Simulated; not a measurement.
## A basis-limit estimate, worked out

An elementary step of CH₉NOSi, closed shell (CH₆OSi ([CH3][SiH2][OH]) + NH₃ → SiNH₅O ([NH2][SiH2][OH]) + CH₄; Si–C, H–N broken or loosened, Si–N, C–H formed or tightened). “Start” and “end” are the PBE0-D4/def2-TZVP structures reached by relaxing down either side of its saddle point, with the molecules still in contact.

Basis: def2-TZVPP and def2-QZVPP; cores frozen in the correlated methods.

Energies in eV:

| quantity | end | start |
| --- | --- | --- |
| Hartree–Fock, triple zeta (X = 3) | -12558.72929 | -12558.02466 |
| Hartree–Fock, quadruple zeta (X = 4) | -12559.23482 | -12558.51862 |
| MP2 correlation, X = 3 | -21.39196 | -21.50733 |
| MP2 correlation, X = 4 | -22.96095 | -23.07736 |
| CCSD(T) correlation, X = 3 | -23.38181 | -23.51724 |

**Question.** Work out the step energy at the basis limit: extrapolate Hartree–Fock as E(X) = E∞ + A exp(−7.88 √X) and the MP2 correlation as E(X) = E∞ + B X^−2.97 (the exponents that Neese and Valeev fitted for def2-TZVPP and QZVPP), then add CCSD(T) − MP2 in triple zeta.

**Answer.** Each step is linear, so take the differences first (end − start): Hartree–Fock -0.70463 (X = 3) and -0.71620 (X = 4); MP2 correlation 0.11537 and 0.11641; CCSD(T) correlation 0.13543.
Two points give E∞ = E(4) + w [E(4) − E(3)], with w = 1/(exp(7.88 (2 − √3)) − 1) = 0.1377 for Hartree–Fock and w = 1/((4/3)^2.97 − 1) = 0.7407 for the correlation.
Hartree–Fock: -0.71620 + 0.1377 × (-0.01157) = -0.7178 eV.
MP2 correlation: 0.11641 + 0.7407 × 0.00104 = 0.1172 eV.
CCSD(T) − MP2: 0.13543 − 0.11537 = 0.0201 eV.
Sum: -0.7178 + 0.1172 + 0.0201 = -0.5805 eV, or -13.39 kcal/mol. Plain CCSD(T) in triple zeta gives -0.5692 eV, so the larger basis shifts the result by -0.0113 eV.

T1 diagnostic: at most 0.011.

Labels in which every atom is bracketed show which atoms are joined, not bond orders.

For scale, one of the runs: CCSD(T)/def2-TZVPP, 261 basis functions, launched by `dft run in.yaml --threads 4 --pin off --events-out ev --progress --plain --max-ram 9574MiB`. Time: 3.1 min of wall clock on 4 CPU threads of an Intel Xeon; the host was shared. Peak host memory: 6.2 GiB.
